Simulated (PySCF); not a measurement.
Members of one family of related compounds. Computed, not measured: PySCF, TDDFT PBE0/def2-SVPD, vertical, gas phase, core orbitals frozen in the response. Geometries: PBE0-D3(BJ)/def2-SVP; one conformer of each isolated species. Triplets are in the Tamm–Dancoff approximation. Relativistic effects are left out although some hold elements past zinc.

Question: Rank by computed lowest singlet excitation energy, lowest first.
A. `C(N)C1[CH2][GeH2][CH2]1`
B. `C1CC(C2[CH2][GeH2][CH2]2)C1`
C. `FC(F)(F)SC1[CH2][GeH2][CH2]1`
D. `[GeH3][O]C1[CH2][GeH2][CH2]1`

Answer: C (5.49 eV), A (6.13 eV), D (6.28 eV), B (6.66 eV).

| SMILES | S1 (eV) | gap (eV) | HOMO (eV) | f (S1) | α (au) | LUMO (eV) | S1 mainly |
| --- | --- | --- | --- | --- | --- | --- | --- |
| FC(F)(F)SC1[CH2][GeH2][CH2]1 | 5.49 | 7.01 | -7.34 | 0.005 | 101.8 | -0.33 | H→L (80%) |
| NCC1[CH2][GeH2][CH2]1 | 6.13 | 7.18 | -6.90 | 0.005 | 88.0 | 0.28 | H→L (71%) |
| [GeH3][O]C1[CH2][GeH2][CH2]1 | 6.28 | 7.59 | -7.48 | 0.007 | 101.5 | 0.11 | H→L (94%) |
| C1CC(C2[CH2][GeH2][CH2]2)C1 | 6.66 | 7.84 | -7.48 | 0.011 | 111.1 | 0.36 | H→L (97%) |

H and L stand for HOMO and LUMO.

- `FC(F)(F)SC1[CH2][GeH2][CH2]1`: Löwdin shares by element: HOMO sulfur 64%, carbon 22% or more; LUMO sulfur 29%, germanium 20%, carbon 15% or more (atoms not listed hold the other 36%).
- `NCC1[CH2][GeH2][CH2]1`: Löwdin shares by element: HOMO nitrogen 61%, carbon 14% or more, hydrogen 13% or more; LUMO germanium 32%, hydrogen 19% or more, carbon 11% or more (atoms not listed hold the other 38%).
- `[GeH3][O]C1[CH2][GeH2][CH2]1`: Löwdin shares by element: HOMO oxygen 43%, carbon 29% or more, germanium 9% or more (atoms not listed hold the other 20%); LUMO germanium 37% or more, hydrogen 20% or more, oxygen 12% (atoms not listed hold the other 31%).
- `C1CC(C2[CH2][GeH2][CH2]2)C1`: Löwdin shares by element: HOMO carbon 39% or more, germanium 14% (atoms not listed hold the other 46%); LUMO germanium 33%, carbon 20% or more, hydrogen 11% or more (atoms not listed hold the other 36%).

Without π bonds the low states are Rydberg-like; a valence basis with one diffuse set may place them up to an eV too high.

Time and hardware: 4 timed runs behind this (TDDFT PBE0/def2-SVPD; inputs of 16 to 22 atoms) took 11 to 19 min of wall time each, on one thread of Intel Xeon at 2.5 GHz. The hosts were shared, so the times are rough.
